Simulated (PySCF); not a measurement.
**Indirect couplings**

Bonds (- single, = double, # triple, : aromatic): F1-C2, C2-F3, C2-C4, C4-C5, C5-O6, O6-C7, C7-F8, C7-C9, C9-C4. C2 carries H10; C4 carries H11; C5 carries H12, H13; C7 carries H14; C9 carries H15, H16. Stereochemistry as in FC(F)[C@@H]1CO[C@@H](F)C1. H12, H16 are cis to C2 on the ring; H13, H15 are trans to C2 on the ring.

Couplings: B3LYP/pcJ-1 (spin–dipole term only in couplings to heteroatoms) in PySCF 2.14.0 with density-fitted response routines, geometry PBE0-D3(BJ)/def2-SVP; gas phase, one conformer, non-relativistic. Couplings are averaged over pairs made equivalent by symmetry, fast rotation or ring inversion, so a value needn't be that of the named pair in this geometry, while other rotamers aren't included; one pair stands for each set, and the list holds a selection of those of at least 1.5 Hz over up to four bonds, among pairs with at least one F or H atom (others weren't computed). One-bond C–F couplings come out tens of Hz too large with common functionals.

Isotopes: ¹⁹F, ¹³C, ¹H, ¹⁷O. Couplings to quadrupolar nuclei such as 17O and 33S are rarely resolved in practice.

```
    pair  bonds  J (Hz)
  F1, C2      1       ?
  C2, F3      1  -300.8
 C2, H10      1   188.1
 C4, H11      1       ?
 C5, H12      1   154.8
 C5, H13      1   159.1
  C7, F8      1  -279.9
 C7, H14      1       ?
 C9, H15      1   143.7
 C9, H16      1       ?
  F1, F3      2   246.8
  F1, C4      2       ?
 F1, H10      2    65.6
  F3, C4      2    21.1
 F3, H10      2       ?
 C4, H10      2       ?
 O6, H12      2   -10.2
 C9, H11      2    -3.9
 C9, H14      2     6.5
H12, H13      2   -10.1
  F3, C5      3     2.8
 C4, H14      3     4.2
 C5, H15      3     6.8
 F1, H13      4       ?
 F3, H16      4    -2.7
 F8, H13      4     5.2
```

Estimate the withheld couplings, with signs.

Results:


- ¹J(F1,C2) = -301.2 Hz (bond length 1.355 Å)
- ¹J(C4,H11) = 138.9 Hz (bond length 1.101 Å, sp3 carbon)
- ¹J(C7,H14) = 188.1 Hz (bond length 1.101 Å, sp3 carbon)
- ¹J(C9,H16) = 135.9 Hz (bond length 1.101 Å, sp3 carbon)
- ²J(F1,C4) = 21.4 Hz (angle at C2 111°)
- ²J(F3,H10) = 62.4 Hz (angle at C2 108°)
- ²J(C4,H10) = 5.8 Hz (angle at C2 113°)
- ⁴J(F1,H13) = 1.5 Hz

Cost: the B3LYP/pcJ-1 indirect spin-spin coupling run behind this (16 atoms in its input) took 1.7 min on one thread of Arm Neoverse V1, with a peak memory of 1.3 GiB. The host was shared with other jobs, which can slow a run.
